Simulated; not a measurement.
Calculated with an electronic-structure code (gas phase, PBE0-D4/def2-TZVP geometries, no zero-point term in ΔE). CBS: MP2 limit from def2 TZ/QZ plus the TZ coupled-cluster correction, frozen cores. DFT in def2-TZVPP. B3LYP here is the variant with VWN-RPA as its local correlation; programs differ in this. Elements past krypton have def2 core potentials. For Ge, Se, Te outer-core shells are correlated without core-valence functions, which leaves a few kJ/mol of doubt a bond. Scalar relativity is left out up to krypton. Each species was taken in one conformer, which may not be the lowest.

Reaction (ligand exchange at a Ge–Se bond): `[SiH3][Se][GeH3]` + `OC[TeH]` → `OC[Te][GeH3]` + `[SiH3][SeH]`

`[SiH3][Se][GeH3]`:

```xyz
9

Si   -0.152    1.653   -0.375
Se    0.319   -0.232   -1.556
Ge    0.169   -1.677    0.301
H    -1.494    1.562    0.256
H    -0.124    2.775   -1.344
H     0.857    1.879    0.691
H    -1.238   -1.594    0.911
H     0.445   -3.085   -0.238
H     1.217   -1.282    1.353
```

`OC[TeH]`:

Cartesian coordinates in Å:
```
O -1.330 -0.206 -0.619
C -0.036 -0.536 -0.242
Te 0.616 0.295 1.664
H -1.409 0.751 -0.666
H 0.725 -0.231 -0.964
H 0.003 -1.616 -0.114
H 1.432 1.544 0.941
```

`OC[Te][GeH3]`:

Z-matrix (Å, degrees):
```
C
Te 1 2.188
O 1 1.387 2 115.0
H 1 1.089 2 104.7 3 118.0
H 1 1.094 2 106.1 3 -126.6
Ge 2 2.549 1 93.9 3 92.2
H 3 0.961 1 109.2 2 -60.3
H 6 1.534 2 107.7 1 179.6
H 6 1.541 2 110.8 1 -60.8
H 6 1.539 2 110.2 1 59.3
```

`[SiH3][SeH]`:

```xyz
6

Si   -0.220    0.427   -0.317
Se    1.130   -0.537    1.246
H     0.037   -0.123   -1.671
H     0.127    1.868   -0.283
H    -1.654    0.242    0.017
H     0.580   -1.878    1.008
```

| level | ΔE (kJ/mol) | difference from CCSD(T)/CBS |
| --- | --- | --- |
| PBE-D4 | -2.5 | -0.9 |
| r2SCAN-D4 | -1.5 | 0.1 |
| B3LYP-D4 | -1.3 | 0.3 |
| ωB97X-V | 0.2 | 1.8 |
| B2PLYP | -1.3 | 0.3 |
| PBE | -2.9 | -1.3 |
| PBE0 | -1.8 | -0.2 |
| B3LYP | -2.2 | -0.6 |
| HF/def2-TZVPP | 2.0 | 3.6 |
| SCS-MP2/def2-TZVPP | 0.5 | 2.1 |
| CCSD/def2-TZVPP | 1.7 | 3.3 |
| CCSD(T)/def2-TZVPP | 1.3 | 2.9 |
| HF/def2-QZVPP | 1.8 | 3.4 |
| MP2/def2-QZVPP | -2.4 | -0.8 |
| MP2/CBS(def2) | -3.6 | -2.0 |
| CCSD/CBS(def2) | -1.2 | 0.4 |
| CCSD(T)/CBS | -1.6 | 0 |

Largest T1 diagnostic among the species: 0.011.

CCSD(T)/CBS has its own doubt, a few kJ/mol and more with outer-core shells, so smaller differences from it don't rank the levels.

Wall times of runs on species here (6 to 10 atoms): PBE-D4/def2-TZVPP single point (4 runs), 1.1 to 2.2 s each; r2SCAN-D4/def2-TZVPP single point (4 runs), 2 to 4.4 s each; B3LYP-D4/def2-TZVPP single point (4 runs), 1.8 to 3.2 s each; MP2/def2-QZVPP single point (4 runs), 7.5 to 15 s each; PBE0-D4/def2-TZVP relaxation (4 runs), 6.5 to 74 s each; PBE0-D4/def2-TZVP vibrational analysis (3 runs), 33 to 96 s each. They ran on 2 to 4 threads of various AMD EPYC, Arm Neoverse and Intel Xeon processors (where recorded). Some hosts were shared with other jobs. The program was a development build.
